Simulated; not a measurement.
The gradient vanishes at this geometry of H5N, reached from a start meant as NH5, here a D3h trigonal bipyramid with two very long axial N–H distances (1.61 Å).

```xyz
6

N      0.0000     0.0000     0.0000
H      0.0000     0.0000     1.6068
H      0.0000     0.0000    -1.6068
H      0.9993     0.0000     0.0000
H     -0.4997     0.8654     0.0000
H     -0.4997    -0.8654     0.0000
```
Charge 0, spin multiplicity 1.

Task: A frequency calculation with B3LYP (VWN5)-D3(BJ)/def2-TZVP, restricted follows. What does it show?

Result: First-order saddle, 1242i cm⁻¹. Harmonic wavenumbers (cm⁻¹): 1242i, 813, 813, 990, 990, 1110, 1305, 1552, 1552, 3591, 3823, 3823. The lowest imaginary mode moves mainly H2, H3, H4, H5, H6. Stepping along it and relaxing lowers the energy by 153.1 kJ/mol: it ends as an ion pair NH4⁺ H⁻ (dipole 6.3 D, closest contact H3···H4 2.0 Å), and the point group is then C3v (saddle of order 2, 494i, 488i cm⁻¹). Further pushes lead 283.6 kJ/mol lower still, to a minimum of the loosely bound pieces (complex of H3N + H2 (closest contact N···H 2.6 Å), N.[H][H]; C3v). The finite-difference Hessian keeps the D3 coordination weights fixed. At the end point: Distances between the pieces and their soft modes are only loosely converged.
